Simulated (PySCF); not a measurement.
NICS in rings of unrelated molecules.

NICS = −σ at a ghost point: NICS(0) at the centroid of the ring atoms, NICS(1) 1 Å to either side along the normal of their mean plane, zz for the tensor component along that normal. Level: GIAO PBE0/pcSseg-1 (PySCF, non-relativistic, gas phase) on the GFN2-xTB geometries, one conformer each. Atom numbers follow the mapped SMILES.

Question: Order these rings by mean NICS(1)zz, lowest (most negative) first (ppm).
A. ring C4–C5–C6–C7–C8–N9 in `[F:1][CH:2]([F:3])[c:4]1[cH:5][cH:6][cH:7][cH:8][n:9]1`
B. ring P2–C3–C4–Si5–C6–C7 in `[O:1]=[PH:2]1[CH2:3][CH2:4][SiH2:5][CH2:6][CH2:7]1`
C. ring C2–N3–C4–C5–N6 in `[CH3:1][c:2]1[n:3][cH:4][cH:5][nH:6]1`
D. ring C2–C3–C4–N5–N6 in `[CH3:1][c:2]1[cH:3][cH:4][nH:5][n:6]1`
E. ring C3–P4–C5–C7–S8 in `[CH2:1]=[CH:2][c:3]1[p:4][c:5]([F:6])[cH:7][s:8]1`
F. ring Si3–C7–C8 in `[CH2:1]=[CH:2][Si:3]1([SiH2:4][S:5][CH3:6])[CH2:7][CH2:8]1`
G. ring C5–C6–S7–N8–N9 in `[F:1][C:2]([F:3])([F:4])[c:5]1[cH:6][s:7][n:8][n:9]1`

Answer: G (-33.5), D (-31.3), C (-30.0), A (-28.9), E (-19.4), F (-17.7), B (4.9).

| SMILES | ring | NICS(0) | NICS(1) | NICS(1)zz | HOMA | rms pucker (Å) | ring atoms with four or more neighbours |
| --- | --- | --- | --- | --- | --- | --- | --- |
| FC(F)(F)c1csnn1 | 5-membered ring with 2 N and S; formal bonds all aromatic | -13.3 | -13.9 | -33.5 | – | 0.00 | 0 |
| Cc1cc[nH]n1 | 5-membered ring with 2 N; formal bonds all aromatic | -13.6 | -12.0 | -31.3 | 0.94 | 0.00 | 0 |
| Cc1ncc[nH]1 | 5-membered ring with 2 N; formal bonds all aromatic | -12.9 | -11.0 | -30.0 | 0.90 | 0.00 | 0 |
| FC(F)c1ccccn1 | 6-membered ring with N; formal bonds all aromatic | -7.6 | -11.5 | -28.9 | 1.00 | 0.00 | 0 |
| C=Cc1pc(F)cs1 | 5-membered ring with P and S; formal bonds all aromatic | -11.1 | -9.6 | -19.4 | 0.70 | 0.00 | 0 |
| C=C[Si]1([SiH2]SC)CC1 | 3-membered ring with Si; formal bonds all single | -28.8 | -8.3 | -17.7 | – | 0.00 | 3 |
| O=[PH]1CC[SiH2]CC1 | 6-membered ring with P and Si; formal bonds all single | -1.1 | -1.7 | 4.9 | – | 0.30 | 6 |

NICS(0) gives another order. The isotropic NICS(1) gives another order. Over the 4 rings with a HOMA value its correlation coefficient with NICS(1)zz is -0.91. HOMA uses Krygowski's 1993 parameters; it is left out where a ring has a four-coordinate atom, a triple bond, no multiple bond or a kind of bond without parameters. NICS(1) and NICS(1)zz are means over the two faces.

Timing: 7 timed runs behind this (PBE0/pcSseg-1 NMR shielding; inputs of 10 to 20 atoms) took 11 s to 2.5 min of wall time each (median 24 s), on one thread of Arm Neoverse V1 or Intel Xeon at 2.5 GHz (where recorded). Some machines were shared with other jobs.
